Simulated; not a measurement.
Gas-phase electronic energies from the program, PBE0-D4/def2-TZVP geometries. CCSD(T)/CBS is the MP2 limit (def2-TZVPP, def2-QZVPP) plus CCSD(T) − MP2 in def2-TZVPP, frozen cores. This one scheme is used for every species, atoms too. DFT in def2-TZVPP. Open shells (•) are unrestricted, without spin–orbit coupling. Spin–orbit coupling would lower the free atoms: a little for B, C, Cl, O, Si. Each species was taken in one conformer, which may not be the lowest.

Reaction (atomization): `BC(C=O)[SiH2]Cl` → B• + 2 C• + Cl• + 6 H• + O• + Si•

`BC(C=O)[SiH2]Cl`:

```xyz
12

B     1.305   -0.598    0.837
C    -0.106   -0.524    0.208
C    -1.183    0.068    1.068
O    -1.084    1.112    1.651
Si    0.087    0.581   -1.324
Cl   -1.755    0.754   -2.214
H     1.580    0.074    1.782
H     2.126   -1.312    0.342
H    -0.413   -1.477   -0.242
H    -2.112   -0.535    1.137
H     0.998   -0.078   -2.285
H     0.555    1.933   -0.960
```

| level | ΔE (kJ/mol) |
| --- | --- |
| ωB97X-V | 4529.8 |
| MP2/def2-TZVPP | 4485.4 |

(1) What does CCSD(T)/CBS give? (An estimate is asked.)

Largest T1 diagnostic among the species: 0.014.

## Answers

(1) Computed: +4500.0 kJ/mol. The listed levels differ from it by 29.8, -14.6 kJ/mol.

From PBE to PBE0 (25 % exact exchange), in def2-TZVPP and without D4, ΔE moves by −70.8 kJ/mol: exact exchange takes away binding that semilocal exchange gives to molecules. The D4 term adds +50.0 kJ/mol with B3LYP and +26.4 kJ/mol with PBE0; it sums over pairs of atoms, weighted by their polarisabilities, and B3LYP, whose exchange is more repulsive, gets the larger term. In def2-TZVPP, CCSD(T) changes the Hartree–Fock value by +1036.2 kJ/mol (the triples alone add +71.4 kJ/mol) and MP2 changes it by +1134.9 kJ/mol; breaking electron pairs costs correlation energy, which Hartree–Fock lacks.

B3LYP here is the variant with VWN-RPA as its local correlation; programs differ in this.

For atomizations the MP2-based limit and the directly extrapolated one differ by several kJ/mol either way, and by 10 to 25 for some Ge, Se and Sn compounds, so smaller differences from it don't rank the levels.

Wall times of runs on species here (12 atoms): PBE0-D4/def2-TZVPP single point, 5 s; wB97X-V/def2-TZVPP single point, 13 s; MP2/def2-QZVPP single point, 48 s; PBE0-D4/def2-TZVP relaxation, 72 s; CCSD(T)/def2-TZVPP single point, 6.5 min. They ran on 4 threads of Arm Neoverse V1. The hosts were shared with other jobs. The program was a development build.
